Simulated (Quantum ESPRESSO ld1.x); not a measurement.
Results of a calculation; reference values are marked as such.
Pu43+, 51 electrons, occupied as [Kr] 4d10 4f5 (the NIST ground configuration). Code: ld1.x of Quantum ESPRESSO 7.5. Model: Dirac Kohn-Sham, LDA (Slater exchange, VWN5 correlation), spin-unpolarised, spherical densities, point nucleus; open shells are shared between the two j in proportion to 2j + 1.

Normalised radial functions P(r) = r R(r) (large component), r in bohr:

r           4d5/2    5p1/2
0.002165   0.0004   0.0802
0.002461   0.0005   0.0909
0.002797   0.0008   0.1031
0.003179   0.0011   0.1172
0.003613   0.0016   0.1333
0.004106   0.0022   0.1518
0.004667   0.0032   0.1729
0.005304   0.0045   0.1969
0.006028   0.0064   0.2240
0.006851   0.0091   0.2543
0.007787   0.0129   0.2880
0.00885    0.0181   0.3248
0.01006    0.0254   0.3643
0.01143    0.0354   0.4057
0.01299    0.0490   0.4478
0.01477    0.0675   0.4884
0.01678    0.0923   0.5249
0.01908    0.1252   0.5536
0.02168    0.1681   0.5700
0.02464    0.2234   0.5687
0.02801    0.2932   0.5437
0.03158    0.3737   0.4933
0.03589    0.4766   0.4061
0.04079    0.5969   0.2812
0.04636    0.7320   0.1192
0.05269    0.8761  -0.0736
0.05989    1.0188  -0.2841
0.06806    1.1448  -0.4905
0.07736    1.2335  -0.6635
0.08792    1.2605  -0.7688
0.09993    1.1999  -0.7724
0.1136     1.0294  -0.6494
0.1291     0.7363  -0.3936
0.1467     0.3241  -0.0277
0.1667    -0.1815   0.3923
0.1895    -0.7315   0.7802
0.2154    -1.2576   1.0350
0.2448    -1.6841   1.0666
0.2782    -1.9457   0.8272
0.3162    -2.0050   0.3366
0.3594    -1.8653  -0.3106
0.4085    -1.5703  -0.9643
0.4606    -1.2167  -1.4389
0.5235    -0.8327  -1.6842
0.5949    -0.5050  -1.6281
0.6762    -0.2677  -1.3348
0.7685    -0.1220  -0.9329
0.8735    -0.0470  -0.5531
0.9927    -0.0149  -0.2749
1.128     -0.0038  -0.1127
1.282     -0.0008  -0.0374
1.457     -0.0001  -0.0098
1.657     0.0000  -0.0020

4d5/2: eigenvalue -2369.4 eV, 1 radial node at r = 0.160 bohr, <r> = 0.322 bohr, 90 % of the charge inside 0.470 bohr. 5p1/2 (empty): eigenvalue -1605.9 eV, 3 radial nodes at r = 0.0503, 0.148, 0.339 bohr, <r> = 0.537 bohr, 90 % of the charge inside 0.751 bohr.

Run time: the calculation behind this took 0.91 s (wall time) on one thread (processor not recorded).
